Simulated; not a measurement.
Task: Charge is removed step by step from the 6s up level of Pr+, starting from [Xe] 4f3 6s(up 1, down 0). Level of theory: scalar-relativistic Kohn-Sham, PBE, spin-polarised, spherical densities, point nucleus; open shells are filled with parallel spins first (spin-orbit coupling, left out, can overturn this in heavy ions) (a radial shooting solver on a logarithmic mesh with Libxc functionals). At the starting occupation the eigenvalue is -8.434 eV. Estimate the energy to remove one whole electron from this level, the eigenvalue at the end, and how far E(n) bends from a straight line.

Result: Delta-SCF 10.874 eV; final eigenvalue -13.333 eV; the deviation from the straight line is -0.622 eV at 0.5 electron removed, the largest on the grid computed. Slater's transition state (half an electron removed) gives 10.851 eV. Integrating minus the eigenvalue over the occupation (Janak's theorem) gives 10.877 eV. In this scalar-relativistic scheme the density is built from large components alone, so the theorem holds only approximately. The mean slope of the eigenvalue, de/dn, is 4.90 eV per electron. Ionisation energy of Pr+ in the NIST Atomic Spectra Database: 10.63 eV (semi-empirical).

Run times: 9 timed runs behind this took 0.37 to 0.39 s of wall time each (median 0.38 s), on one thread (processor not recorded).
